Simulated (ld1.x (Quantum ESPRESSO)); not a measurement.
# Before and after: TM potential for Am (Z = 95)

ld1.x (Quantum ESPRESSO) 7.5 input, shortened:

```
&input
   title='Am', zed=95., rel=1, dft='PBE', iswitch=3,
   config='[Rn] 5f7 6d0 7s2 7p0'
 /
 &inputp
   pseudotype=2, tm=.true., lloc=0,
   nlcc=.true., rcore=0.80
 /
4
7P  2  1   0.00   0.00  4.20  4.20  0.0
6D  3  2   0.00   0.00  3.25  3.25  0.0
5F  4  3   7.00   0.00  1.30  1.30  0.0
7S  1  0   2.00   0.00  3.10  3.10  0.0
 &test
   configts(1)='5f7 6d0 7s2 7p0'
 /
```

All-electron outer shells of the reference configuration (PBE, scalar-relativistic, ld1.x):

| shell | level (eV) | outermost node (bohr) | outermost maximum (bohr) |
| --- | --- | --- | --- |
| 6s | -50.82 | 0.73 | 1.26 |
| 6p | -22.86 | 0.83 | 1.52 |
| 7s | -3.88 | 1.66 | 3.43 |
| 5f | -2.53 | 0.41 | 0.96 |
| 6d | -1.18 | 1.01 | 2.45 |
| 7p | -0.94 | 2.15 | 5.12 |

Change: core correction none.

Cutoffs: the cutoffs (Ry, on a coarse ladder) from which the occupation-weighted sum of valence levels, in a spherical-Bessel basis at the reference potential, stays within 10 and 1 mRy of its value at 400 Ry; they do not see the model core or the augmentation charge, which bear on the density cutoff. Errors are all-electron minus pseudo energies relative to the spin-unpolarised reference configuration.

Problem. What does the change do?

Solution. The potential gets neither clearly harder nor softer (140 Ry and 160 Ry → 140 Ry and 160 Ry); of the 7 tests that both files solve, the error grows in 2 and shrinks in 4 by more than 15 % and 0.3 meV (median size 549.7 → 454.0 meV); neither file shows a bound ghost at the reference potential, the only one tested.

```csv
quantity,base,changed
"cutoff, loose",140 Ry,140 Ry
"cutoff, tight",160 Ry,160 Ry
bound ghosts,none,none
"error for 5f7 6d0 7s1 7p0, meV [ΔE 6.39 eV]",-16,+23
"error for 5f7 6d0 7s0 7p0, meV [ΔE 18.27 eV]",-92,+260
"error for 5f6 6d0 7s0 7p0, meV [ΔE 40.96 eV]",-1242,-577
"error for 5f6 6d1 7s1 7p0, meV [ΔE 9.68 eV]",-550,-454
"error for 5f6 6d0 7s2 7p0, meV [ΔE 7.92 eV]",-799,-698
"error for 5f5 6d0 7s0 7p0, meV [ΔE 77.99 eV]",-4984,-3628
"error for 5f7 6d0 7s1.5 7p0, meV [ΔE 2.55 eV]",-4.1,+1.6
s: phases at 4.55 bohr within 0.05 rad from the reference energy up to (Ry; the scan ends near 5),0.8,0.8
p: phases at 4.55 bohr within 0.05 rad from the reference energy up to (Ry; the scan ends near 5),1.0,1.0
d: phases at 4.55 bohr within 0.05 rad from the reference energy up to (Ry; the scan ends near 5),0.7,0.7
f: phases at 4.55 bohr within 0.05 rad from the reference energy up to (Ry; the scan ends near 5),0.4,0.4
```

Base: These tests converged, but a pseudo level misses the all-electron one widely, so the file describes the atom poorly there or has found another state: 5f6 6d0 7s0 7p0: 5f by 2.4 eV (a node warning on the way); 5f5 6d0 7s0 7p0: 5f by 5.2 eV. Changed file: These tests converged, but a pseudo level misses the all-electron one widely, so the file describes the atom poorly there or has found another state: 5f5 6d0 7s0 7p0: 5f by 4.2 eV.

The phases are scanned on a grid, which can step over a narrow ghost, so a range of agreement may be shorter than given.

Run times: of two timed runs behind this, the shorter took 3.1 s of wall time and the longer 3.2 s, on one thread (processor not recorded).
